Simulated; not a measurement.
The same group exchange along the group B, Al, Ga, In.

Program: an electronic-structure code. Geometries: PBE0-D4/def2-TZVP. ΔE: electronic, gas phase. CBS: MP2 limit from def2 TZ/QZ plus the TZ coupled-cluster correction, frozen cores. This one scheme is used for every species. DFT in def2-TZVPP. def2 core potentials past Kr. For Ga, I, In outer-core shells are correlated without core-valence functions, which leaves a few kJ/mol of doubt a bond. Scalar relativity is left out up to krypton. One conformer a species, not always the lowest.

```
                                                         reaction  CCSD(T)/CBS(def2) (kcal/mol)
                    `CCB(Cl)Cl` + `ClCCI` → `ClB(Cl)I` + `CCCCCl`                             ?
`C[CH2][Al]([Cl])[Cl]` + `ClCCI` → `[Cl][Al]([Cl])[I]` + `CCCCCl`                         -36.4
`C[CH2][Ga]([Cl])[Cl]` + `ClCCI` → `[Cl][Ga]([Cl])[I]` + `CCCCCl`                         -29.5
`C[CH2][In]([Cl])[Cl]` + `ClCCI` → `[Cl][In]([Cl])[I]` + `CCCCCl`                         -35.7
```

Task: Fill in the missing values. (An estimate is asked.)

Result: The calculation gave: `CCB(Cl)Cl` + `ClCCI` → `ClB(Cl)I` + `CCCCCl`: -10.5 kcal/mol.

Largest T1 diagnostic: 0.012, for `C[CH2][In]([Cl])[Cl]`.

Wall times of runs on species here: PBE0-D4/def2-TZVP vibrational analysis (9 runs), 21 s to 3.9 min each. They ran on 2 to 4 threads of various AMD EPYC, Arm Neoverse and Intel Xeon processors (where recorded), plus one NVIDIA H100 GPU for one of the runs. Some shared hosts and GPUs; development build.
